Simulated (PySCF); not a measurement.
At³⁺ (astatine, charge +3) across methods

[Xe] 4f14 5d10 6s2 6p2, high-spin 3P determinant. Calculation: PySCF 2.14, in x2c-TZVPPall with one added diffuse shell each of s, p, d, f type (12s8p7d4f, 99 functions); scalar relativity by spin-free X2C-1e.

```tsv
method	E (hartree)	mean ε 6s α (eV)	mean ε 6s β (eV)	mean ε 6p α (eV)	Σ⟨r²⟩ (bohr²)	⟨S²⟩
PBE0	-22871.25	-49.727	-47.391	-34.449	46.67	2.002
wB97M-V	-22870.13	-52.243	-49.743	-36.683	46.77	2.002
LDA	-22858.03	-48.122	-46.837	-33.257	46.64	2.001
UHF	-22865.17193	-54.382	-49.358	-37.633	46.99	2.006
PBE	-22871.58	-47.801	-46.285	-33.104	46.69	2.001
LC-wPBE	-22871.30	-53.008	-50.280	-37.304	46.62	2.003
r2SCAN	-22871.45	-48.447	-46.323	-33.535	46.65	2.003
```

Question: Estimate the same row for TPSSh.

Answer: E (hartree) = -22870.59; mean ε 6s α (eV) = -48.615; mean ε 6s β (eV) = -46.558; mean ε 6p α (eV) = -33.686; Σ⟨r²⟩ (bohr²) = 46.70; ⟨S²⟩ = 2.001.

Spin-orbit coupling is strong in this species (close to jj coupling), so the high-spin LS determinant is a model state, not a physical level.
